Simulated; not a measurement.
## Nudged elastic band run: AlCl$_{2}$FH$_{4}$Si

input.yaml

```yaml
crystal:
  periodic: [false, false, false]
  atoms:
    - { symbol: Al, position_ang: [-1.291105, -1.16696, -0.034808] }
    - { symbol: F, position_ang: [-2.661814, -0.440511, -0.697145] }
    - { symbol: Cl, position_ang: [-0.015172, -2.274537, -1.323898] }
    - { symbol: Cl, position_ang: [-1.244949, -1.54109, 2.051874] }
    - { symbol: H, position_ang: [-0.325971, 0.556685, -0.040209] }
    - { symbol: Si, position_ang: [1.101648, 1.095774, 0.000869] }
    - { symbol: H, position_ang: [0.991274, 2.363052, 0.777496] }
    - { symbol: H, position_ang: [1.951963, 0.084101, 0.680756] }
    - { symbol: H, position_ang: [1.494126, 1.323486, -1.415037] }
magnetization:
  spin_polarized: true
basis:
  gaussian: { orbitals: cc-pVDZ }
hamiltonian:
  xc: b3lyp
neb:
  order_check: false
  images: 5
  f_tol: 0.05
  max_iterations: 60
  final_atoms:
    - { symbol: Al, position_ang: [-0.42137297, -1.20282047, 0.0398852] }
    - { symbol: F, position_ang: [-1.86947762, 0.29723613, -0.18688309] }
    - { symbol: Cl, position_ang: [-0.75039721, -2.35140088, -1.73306248] }
    - { symbol: Cl, position_ang: [-1.03984492, -2.05168245, 1.90422894] }
    - { symbol: H, position_ang: [-1.32611453, 1.08258539, -0.14772271] }
    - { symbol: Si, position_ang: [1.17475655, 0.66204834, 0.03633391] }
    - { symbol: H, position_ang: [0.21203988, 1.85769325, 0.00497386] }
    - { symbol: H, position_ang: [1.99869405, 0.87222972, 1.26547501] }
    - { symbol: H, position_ang: [2.02171676, 0.83411097, -1.18333064] }
  initial_path:
    images:
      - { positions_ang: [[-1.291105, -1.16696, -0.034808], [-2.661814, -0.440511, -0.697145], [-0.015172, -2.274537, -1.323898], [-1.244949, -1.54109, 2.051874], [-0.325971, 0.556685, -0.040209], [1.101648, 1.095774, 0.000869], [0.991274, 2.363052, 0.777496], [1.951963, 0.084101, 0.680756], [1.494126, 1.323486, -1.415037]] }
      - { positions_ang: [[-1.09903777, -1.19101369, 0.01530186], [-2.45329761, -0.21166023, -0.66393934], [-0.13753818, -2.35086968, -1.35858667], [-1.2004257, -1.58771361, 2.0510185], [-0.50710828, 0.52142116, -0.1406735], [1.03709963, 1.04091573, 0.00369912], [0.88660191, 2.32158614, 0.73198772], [1.95951822, 0.16407075, 0.72912756], [1.51418778, 1.29326342, -1.36803724]] }
      - { positions_ang: [[-0.90697055, -1.21506737, 0.06541172], [-2.24478121, 0.01719054, -0.63073368], [-0.25990436, -2.42720236, -1.39327534], [-1.15590239, -1.63433722, 2.050163], [-0.68824556, 0.48615732, -0.24113799], [0.97255126, 0.98605747, 0.00652924], [0.78192982, 2.28012028, 0.68647943], [1.96707344, 0.2440405, 0.77749911], [1.53424955, 1.26304085, -1.32103749]] }
      - { positions_ang: [[-0.71490332, -1.23912106, 0.11552157], [-2.03626482, 0.2460413, -0.59752802], [-0.38227055, -2.50353504, -1.427964], [-1.11137909, -1.68096083, 2.0493075], [-0.86938283, 0.45089348, -0.34160249], [0.90800289, 0.9311992, 0.00935936], [0.67725772, 2.23865442, 0.64097115], [1.97462867, 0.32401025, 0.82587067], [1.55431133, 1.23281827, -1.27403773]] }
      - { positions_ang: [[-0.61705987, -1.22702086, 0.09030945], [-1.98066909, 0.26310625, -0.46064638], [-0.50497943, -2.45282365, -1.5296635], [-1.08753437, -1.8045347, 2.00094798], [-1.02162673, 0.66145745, -0.2769759], [0.99692078, 0.84148225, 0.01835088], [0.52218511, 2.11166736, 0.42897205], [1.98265046, 0.50675007, 0.97240545], [1.71011314, 1.09991584, -1.24380203]] }
      - { positions_ang: [[-0.51921642, -1.21492066, 0.06509733], [-1.92507335, 0.28017119, -0.32376473], [-0.62768832, -2.40211227, -1.63136299], [-1.06368964, -1.92810858, 1.95258846], [-1.17387063, 0.87202142, -0.21234931], [1.08583867, 0.7517653, 0.0273424], [0.36711249, 1.98468031, 0.21697295], [1.99067225, 0.6894899, 1.11894023], [1.86591495, 0.9670134, -1.21356634]] }
      - { positions_ang: [[-0.42137297, -1.20282047, 0.0398852], [-1.86947762, 0.29723613, -0.18688309], [-0.75039721, -2.35140088, -1.73306248], [-1.03984492, -2.05168245, 1.90422894], [-1.32611453, 1.08258539, -0.14772271], [1.17475655, 0.66204834, 0.03633391], [0.21203988, 1.85769325, 0.00497386], [1.99869405, 0.87222972, 1.26547501], [2.02171676, 0.83411097, -1.18333064]] }
```

Run as:

```bash
$ dft run input.yaml --threads 4 --pin off --max-ram 5120MiB --backend cpu --events-out ev --progress --plain --runs-dir out
```

Output, in part (warnings, iteration lines, the closing report on the highest movable image, with atoms numbered from 0):

```
NEB end point (image 0): max|allowed force component| = 2.196e-2 eV/Å (the criterion of neb.relax_end_points is 1.000e-2)
NEB end point (image 6): max|allowed force component| = 2.670e-2 eV/Å (the criterion of neb.relax_end_points is 1.000e-2)
NEB iter   1: max|band force component| = 2.760e0 eV/Å  barrier→ = 2.3343 eV  barrier← = 1.0656 eV  Δτ_max = 0.1958 Å  (184 SCF iters)
NEB iter   2: max|band force component| = 1.465e0 eV/Å  barrier→ = 1.8798 eV  barrier← = 0.6111 eV  Δτ_max = 0.1967 Å  (145 SCF iters)
NEB iter   3: max|band force component| = 7.753e-1 eV/Å  barrier→ = 1.7692 eV  barrier← = 0.5005 eV  Δτ_max = 0.1967 Å  (146 SCF iters)
NEB iter   4: max|band force component| = 8.346e-1 eV/Å  barrier→ = 1.7743 eV  barrier← = 0.5056 eV  Δτ_max = 0.0999 Å  (147 SCF iters)
NEB iter   5: max|band force component| = 4.828e-1 eV/Å  barrier→ = 1.7441 eV  barrier← = 0.4753 eV  CI = image 3  Δτ_max = 0.1757 Å  (143 SCF iters)
NEB iter   6: max|band force component| = 1.688e-1 eV/Å  barrier→ = 1.7801 eV  barrier← = 0.5113 eV  CI = image 3  Δτ_max = 0.1763 Å  (139 SCF iters)
NEB iter   7: max|band force component| = 8.572e-2 eV/Å  barrier→ = 1.7779 eV  barrier← = 0.5092 eV  CI = image 3  Δτ_max = 0.0226 Å  (140 SCF iters)
NEB iter   8: max|band force component| = 2.638e-2 eV/Å  barrier→ = 1.7770 eV  barrier← = 0.5083 eV  CI = image 3  Δτ_max = 0.0000 Å  (257 SCF iters)
Total energy: -42307.60096675 eV, -1554.7756584060 hartree
Atom 0 at    -0.696408    -1.124565     0.072943 Å, force     0.012107     0.026428     0.013547 eV/Å
Atom 1 at    -1.985686     0.167937    -0.436559 Å, force    -0.016060    -0.004527    -0.004110 eV/Å
Atom 2 at    -0.333348    -2.508945    -1.491329 Å, force     0.007468    -0.010052    -0.013572 eV/Å
Atom 3 at    -1.081792    -1.783827     2.052298 Å, force    -0.005802    -0.002003     0.007457 eV/Å
Atom 4 at    -0.982279     0.681398    -0.331721 Å, force     0.011473    -0.000124    -0.005323 eV/Å
Atom 5 at     0.952602     0.927301    -0.012470 Å, force    -0.017870     0.014376     0.001543 eV/Å
Atom 6 at     0.607769     2.280318     0.534396 Å, force     0.008273    -0.011844     0.002247 eV/Å
Atom 7 at     1.899567     0.281024     0.952264 Å, force     0.006638    -0.008263     0.000030 eV/Å
Atom 8 at     1.619574     1.079359    -1.339923 Å, force    -0.006228    -0.003991    -0.001820 eV/Å
Dipole moment:     0.129048     0.427878    -0.065890 e Å
```

The forces met the threshold. Neighbouring images differ by up to 1.2 eV, so the band resolves the path poorly. A vibrational analysis at the climbing image gives one clearly imaginary mode, 880i cm⁻¹, and a faint second one (27i cm⁻¹) that may be numerical noise or a soft torsion: probably a first-order saddle point. The orbitals were unrestricted but ended closed-shell.

Final band (atoms are numbered from 1 in the order of the input):

```
image  path coordinate (Å)  energy (eV)  H5–Si6 (Å)  Al1–Si6 (Å)  F2–H5 (Å)
    0                 0.00         0.00        1.53         3.29       2.62
    1                 0.66         0.02        1.52         3.27       2.42
    2                 1.32         0.53        1.56         2.94       1.80
    3                 1.98         1.78        1.98         2.63       1.13
    4                 2.61         1.45        2.47         2.48       0.96
    5                 3.25         1.29        2.71         2.45       0.95
    6                 3.89         1.27        2.54         2.45       0.96
```

Run time: 3.9 min on 4 threads of Arm Neoverse N1, with other jobs on the host, peak memory 0.4 GiB.
